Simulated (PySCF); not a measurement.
Intended: C4H10AlO2 (SMILES CC[O][Al+][O]CC), charge +1, singlet, at a GFN2-xTB geometry (such geometries of metal compounds can be far from the true shape), PBE0/STO-3G in PySCF.

Input for PySCF:
```python
from pyscf import gto, scf, dft

mol = gto.M(
    atom='''
Al   -0.00822737    0.03794506   -0.00287840
O    -1.59769997   -0.27851310   -0.17899019
C    -2.64904094   -0.64359554    0.72362310
C    -2.25755280   -0.30057136    2.14420338
H    -3.52604352   -0.07364592    0.40407054
H    -2.83967804   -1.71337710    0.60644694
H    -2.17390254    0.78102768    2.26409564
H    -2.97163523   -0.68578690    2.86928355
H    -1.27488114   -0.76096394    2.34600586
O     1.56413623    0.43331083    0.16724772
C     2.70016484    0.40780944   -0.70573709
C     2.24673363    0.35046993   -2.14798853
H     3.25408716    1.32792305   -0.49921614
H     3.31076948   -0.45932158   -0.44163272
H     1.72877774    1.27191146   -2.41982527
H     3.07837069    0.19351730   -2.83194150
H     1.54777271   -0.49762641   -2.25053307
''',
    basis='stoo-3g',
    charge=1,
    verbose=4,
)

mf = dft.RKS(mol)
mf.xc = 'pbe0'
mf.kernel()
```

What the program printed (banner, timings and long lists left out):

```
Traceback (most recent call last):
  File "site-packages/pyscf/gto/basis/__init__.py", line 695, in load
  File "site-packages/basis_set_exchange/api.py", line 213, in get_basis
  File "site-packages/basis_set_exchange/api.py", line 84, in _get_basis_metadata
KeyError: 'Basis set stoo-3g does not exist'

During handling of the above exception, another exception occurred:

Traceback (most recent call last):
  File "input.py", line 3, in <module>
  File "site-packages/pyscf/gto/mole.py", line 119, in M
  File "site-packages/pyscf/gto/mole.py", line 2563, in build
  File "site-packages/pyscf/gto/mole.py", line 458, in format_basis
  File "site-packages/pyscf/gto/mole.py", line 493, in converter
  File "site-packages/pyscf/gto/mole.py", line 486, in load
  File "site-packages/pyscf/gto/basis/__init__.py", line 698, in load
pyscf.lib.exceptions.BasisNotFoundError: stoo-3g
```

Question: Find the mistake and give the fix.

Answer: The basis name is misspelt as stoo-3g. The program stops before any SCF cycle: `pyscf.lib.exceptions.BasisNotFoundError: stoo-3g`. Mend: type STO-3G.
```diff
 ''',
-    basis='stoo-3g',
+    basis='sto-3g',
     charge=1,
```
The mended run converges to -543.87766 Eh.
